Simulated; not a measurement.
Species: H$_{3}$BBrSi, SMILES `[SiH3][B]Br` (charge 0, multiplicity 2).

Q: Give a relaxed geometry from the program with PBE0-D3(BJ)/def2-TZVP.

A: One answer among several that fit: the end point of this relaxation (other conformers can exist; outside a Z-matrix the atoms follow the SMILES, hydrogens last).
Cartesian coordinates (Å) in one orientation:
```xyz
6

Si    -0.655    -0.006    -0.010
B      1.248     0.271    -0.534
Br     2.871    -0.094     0.308
H     -1.273    -0.874    -1.049
H     -1.319     1.325    -0.044
H     -0.872    -0.623     1.329
```
